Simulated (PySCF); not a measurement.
B(H)2(Me)(SH2) (CH7BS), SMILES BC.S (of its parts, which are bonded in the computed structure), neutral, multiplicity 1. Atoms are numbered in the order given.

```xyz
10

B     -0.7811    -0.6618     0.0000
H     -1.4540    -0.5513     1.0157
H     -1.4540    -0.5513    -1.0157
C      0.3707    -1.7704     0.0000
H      1.0196    -1.7377    -0.8924
H     -0.1056    -2.7660     0.0000
H      1.0196    -1.7377     0.8924
S      0.0437     1.1912     0.0000
H      0.9783     1.1085     0.9775
H      0.9783     1.1085    -0.9775
```

Geometry optimised at PBE0-D3(BJ)/def2-SVP.

Level of theory: HF/pcSseg-1 in PySCF.

GIAO shieldings, no solvent; atoms alike by connectivity are averaged. δ = σ(ref) − σ: ¹¹B against BF3 (σ = 102.7 ppm); ¹H against TMS (σ = 31.99 ppm); ¹³C against TMS (σ = 192.6 ppm); ³³S against H2S (σ = 725.2 ppm), references at their B3LYP-D3(BJ)/def2-TZVP geometries, non-relativistic.

```
nucleus       atoms  count  δ (ppm)
-------  ----------  -----  -------
¹¹B              B1      1    -23.1
¹H          H9, H10      2     3.07
¹H           H2, H3      2     2.80
¹H       H5, H6, H7      3     0.51
¹³C              C4      1      9.1
³³S              S8      1    123.1
```
